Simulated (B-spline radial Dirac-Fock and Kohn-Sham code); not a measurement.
## Binding energies of C²⁺

System: carbon as C²⁺, 1s2 2s2, inside a Watson sphere of charge -2 and radius 2.7 Å (a model of the Madelung potential; inside it an electron's potential energy is raised by 10.7 eV); nuclear rms radius 2.4702 fm (A = 12).

Input of the calculation (task.json; shells as n, l, electrons):

```json
{"items": [{
  "Z": 6,
  "q": 2,
  "cfg": [[1, 0, 2], [2, 0, 2]],
  "A": 12,
  "rrms": 2.4702,
  "watson": [-2, 2.7],
  "do": ["binding"]
}]}
```

Command: `python xray_run.py task.json out`

Method: Dirac-Fock ΔSCF + Breit + QED. Computed with an atomic code on a B-spline grid. The model has no electron correlation. Energies are counted from the vacuum level.

All terms are in eV, carry their sign (relaxation lowers the binding energy) and add up to the binding energy; ⟨r⟩ is the mean radius of the orbital in the initial state.

```
subshell  −ε (Koopmans)  relaxation  Gaunt  retardation  self-energy  vacuum polarisation  binding energy  ⟨r⟩ (bohr)
       K          333.7       -4.95  -0.07         0.00        -0.02                 0.00           328.7       0.267
      L1          35.45       -0.32   0.00         0.00         0.00                 0.00           35.13       1.371
```
